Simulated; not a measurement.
C3HF5 (`FC(F)=C(F)C(F)F`). Total charge 0; spin multiplicity 1.

```xyz
9

F     0.0242   -0.8495   -1.8964
C    -0.6440    0.0491   -1.2169
F    -1.5911    0.5927   -1.9265
C    -0.3814    0.3626    0.0436
F    -1.1111    1.2885    0.6584
C     0.7009   -0.2626    0.8451
F     1.5691    0.6839    1.2766
F     0.1827   -0.8547    1.9483
H     1.2507   -1.0101    0.2678
```

Problem. What are the harmonic wavenumbers in cm⁻¹ at PBE0-D4/def2-TZVP (finite differences of forces, unscaled)? (Best estimate.)

Solution. The calculation gave: 59, 127, 173, 255, 260, 365, 511, 534, 576, 670, 675, 866, 1092, 1107, 1172, 1333, 1359, 1376, 1445, 1863, 3112.

Problem. Is this a minimum?

Solution. Yes, all 21 modes are real.

Problem. Give the ideal-gas thermochemistry at 298.15 K and 1 bar (rigid rotor, harmonic oscillator; point group Cs, symmetry number 1).

Solution. Zero-point energy 113.2 kJ/mol; H(298) − E = 134.7 kJ/mol; entropy 360.8 J/(mol·K), of which translation 169.8, rotation 119.3, vibration 71.7; G(298) − E = 27.1 kJ/mol. Modes under 100 cm⁻¹ are hindered rotations or soft bends, so the harmonic entropy is rough.

Problem. Rotational constants (cm⁻¹)?

Solution. 0.1114, 0.0448, 0.03853.

Wall times of runs on this molecule (9 atoms): PBE0-D4/def2-TZVP relaxation, 12 s; PBE0-D4/def2-TZVP vibrational analysis, 65 s. They ran on 4 threads of AMD EPYC 9R45. The hosts were shared, and the program was a development build.
